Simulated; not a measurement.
Results of a calculation; reference values are marked as such.
Question: These are the eigenvalues of the occupied orbitals of an atom or ion with whole-number occupations (eV). Level of theory: scalar-relativistic Kohn-Sham, PBE, spin-unpolarised, spherical densities, point nucleus (a radial shooting solver on a logarithmic mesh with Libxc functionals).

1s: -148849.0
2s: -37475.48
2p: -32611.84

Which element is it, and in what charge state? The configuration may be excited.

Answer: Z = 98, californium, charge +93: Cf93+ in [He] 2s2 2p1. The list shows which subshells hold electrons but not how many an open one holds; the 1s level, -5470.1 hartree, gives Z - s = 104.6 by -(Z - s)^2/2, which with screening and relativity narrows Z to a few neighbours, and the depths of the outer levels then fix element, charge and occupations together.

Time and hardware: the run behind this took 0.04 s of wall time on one thread (processor not recorded).
